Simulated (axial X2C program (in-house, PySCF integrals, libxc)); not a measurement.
**Which molecule has these constants?**

All values come from calculations with an in-house relativistic program for diatomic molecules, spin-free (one-electron X2C) or two-component (2c: spin–orbit coupling with atomic mean-field Coulomb and Gaunt terms, which also bring small scalar terms), in Dyall basis sets with cores contracted in-house; open shells are unrestricted.

A two-component CCSD(T) calculation in a Dyall 3-zeta basis gave Re = 2.516 Å, ωe = 458.5 cm⁻¹, De = 2.16 eV, Ω = 3/2.

Question: Which molecule is it?
A. BaC⁺
B. RaC⁺
C. SrC⁺
D. CaC⁺
E. BeC⁺

Answer: B. The others have SrC⁺ 2.317 Å and 519.7 cm⁻¹ (Ω = 3/2); BeC⁺ 1.580 Å and 1129.4 cm⁻¹ (Ω = 3/2); BaC⁺ 2.427 Å and 480.6 cm⁻¹ (Ω = 3/2); CaC⁺ 2.184 Å and 587.3 cm⁻¹ (Ω = 3/2).

Frozen shells (counts by l): RaC⁺ Ra 5s4p3d1f, C 1s, 13 electrons correlated; SrC⁺ Sr 3s2p1d, C 1s, 13 electrons correlated; BeC⁺ C 1s, Be 1s, 5 electrons correlated; BaC⁺ Ba 4s3p2d, C 1s, 13 electrons correlated; CaC⁺ Ca 2s1p, C 1s, 13 electrons correlated. Coupled cluster in natural virtuals with an MP2 remainder. Where the outer core of a metal is frozen, bonds come out longer and ionisation energies lower.

Each entry is the lowest single determinant of a limited PBE0 search at one distance. De goes to single-determinant-based atoms at the same level (for ions the charge split of lowest energy) and is withheld (n/a) where an atom does not fit its ground term or J level. Main or longest-lived isotopes. One determinant is a doubtful description, or other states lie close, for RaC⁺, SrC⁺, BeC⁺, BaC⁺, CaC⁺; these need not be ground states, and all values refer to the states named. With several unpaired electrons the Ω given is that of one determinant, not necessarily of the lowest component. Some light 2c atoms are not at their ground J level, so De misses part of their lowering (0.04 eV or less).

Timing: 5 timed runs behind this (inputs of 2 atoms) needed 3.4 to 51 s of wall time each (median 37 s), on one thread of various Arm Neoverse and Intel Xeon processors. The hosts were shared with other jobs, which can slow a run.
